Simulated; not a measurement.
MP2, SCS-MP2 and SOS-MP2 from spin components

System: hydrogen chloride (HCl), singlet, geometry from GFN2-xTB. Level: MP2/6-31G run with an electronic-structure code. Sums are taken with unrounded values, so a last digit can differ.

The program was given this input:
Input:
```yaml
crystal:
  periodic: [false, false, false]
  atoms:
    - {symbol: Cl, position_ang: [-0.00000000, -0.00000000, -0.07094563]}
    - {symbol: H, position_ang: [0.00000000, 0.00000000, 1.20607566]}
basis:
  gaussian:
    orbitals: 6-31G
magnetization: {spin_polarized: false}
correlation: {method: mp2}
```

It gave an SCF energy of -460.036975 Eh, a same-spin correlation energy of -0.008743 Eh and an opposite-spin one of -0.039233 Eh.

Q: Work out the MP2, SCS-MP2 (6/5 and 1/3) and SOS-MP2 (1.3 and 0) correlation and total energies.

A: MP2: -0.039233 + (-0.008743) = -0.047976 Eh, total -460.084952 Eh, as the program printed. SCS-MP2: 1.2 × (-0.039233) + (-0.008743)/3 = -0.049994 Eh, total -460.086969 Eh. SOS-MP2: 1.3 × (-0.039233) = -0.051003 Eh, total -460.087978 Eh. Opposite spins carry 82 % of the MP2 correlation; same-spin pairs are already kept apart by exchange.
